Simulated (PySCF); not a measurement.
C2H8BNO2, singlet, geometry from GFN2-xTB. Base run: DF-R2SCAN/def2-SV(P) run with PySCF.

Input for PySCF:
```python
from pyscf import gto, scf, dft

mol = gto.M(
    atom='''
B     0.115601    0.191823    0.375717
O     0.298775    1.403006   -0.233195
C     0.083867    1.550205   -1.616699
H     0.259726    2.598828   -1.859846
H     0.770546    0.919283   -2.187092
H    -0.939206    1.275035   -1.885150
O    -0.285266   -0.878183   -0.387152
C    -0.498237   -2.154365    0.153959
H    -1.284204   -2.136929    0.916181
H    -0.809459   -2.805437   -0.664454
H     0.417857   -2.554332    0.600971
N     0.354680    0.131448    1.763190
H     0.645779    0.943179    2.273128
H     0.256331   -0.692502    2.324562
''',
    basis='def2-sv(p)',
    charge=0,
    spin=0,
    verbose=4,
    max_memory=1800,
)

mf = dft.RKS(mol)
mf.xc = 'r2scan'
mf = mf.density_fit(auxbasis='def2-universal-jkfit')
mf.kernel()
```

All variants below ran on the same shared machine, one core each. Differences are taken from the largest basis of the def2 family in the series, which isn't the basis-set limit (def2-TZVPP: -311.161221 Eh). The cheapest run took about 28 core-seconds (a rough figure).

```csv
setting,basis functions,"cost, times the cheapest (rough)",difference in total energy (mEh)
def2-SV(P),100,1,397.55
def2-SVP,124,1,368.26
def2-TZVP,234,3,4.22
def2-TZVPP,298,3,reference
```

Times come from a shared machine, hold the start-up and are rough. Total energies converge more slowly with the basis than energy differences do.
